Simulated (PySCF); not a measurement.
Orbital gap (eV) of eight silicon and germanium compounds: PBE beside B3LYP, computed with PySCF for isolated molecules in the bases named; differences from unrounded values. The eight are the first of their class met in an unordered collection, after screening for sound electronic states; none was chosen by its value. Each molecule has one DFT geometry for both levels.

```csv
molecule,basis,B3LYP,PBE,difference
"Si(F)(H)2(nPr) (C₃H₉FSi), SMILES CCC[SiH2]F",def2-TZVP,8.28,6.48,-1.80
"C2H10FNSi2, SMILES FC[SiH2]NC[SiH3]",def2-TZVP,6.59,4.89,-1.70
"CH₁₃NSi₄, SMILES [SiH3]NC[SiH2][SiH2][SiH3]",def2-TZVP,5.85,4.19,-1.66
"CH6O2Si2, SMILES O=CO[SiH2][SiH3]",def2-TZVP,7.42,[?],[?]
"B(Cl)(OMe)(SiH3) (CH6BClOSi), SMILES O(C)B(Cl)[SiH3]",def2-TZVP,6.60,4.80,-1.80
"ClH₆NOSi₂, SMILES O[Si@H](Cl)N[SiH3]",def2-TZVP,7.60,5.86,-1.74
"GeH₆O₂Si, SMILES [OH][GeH]([OH])[SiH3]",def2-TZVP,7.44,[?],[?]
"C₂H₅ClSi₂, SMILES ClC1=C[SiH2][SiH2]1",def2-TZVP,6.25,[?],[?]
```

Task: Fill in the missing entries. (An estimate is asked for; the answer gives what the named calculation found.)

Result: 
- CH6O2Si2, SMILES O=CO[SiH2][SiH3], PBE: 5.34
- CH6O2Si2, SMILES O=CO[SiH2][SiH3], difference: -2.08
- GeH₆O₂Si, SMILES [OH][GeH]([OH])[SiH3], PBE: 5.71
- GeH₆O₂Si, SMILES [OH][GeH]([OH])[SiH3], difference: -1.73
- C₂H₅ClSi₂, SMILES ClC1=C[SiH2][SiH2]1, PBE: 4.61
- C₂H₅ClSi₂, SMILES ClC1=C[SiH2][SiH2]1, difference: -1.65

PBE lies below B3LYP in 8 and above it in 0 of the eight; the mean signed difference is -1.77 and the largest -2.08 eV.
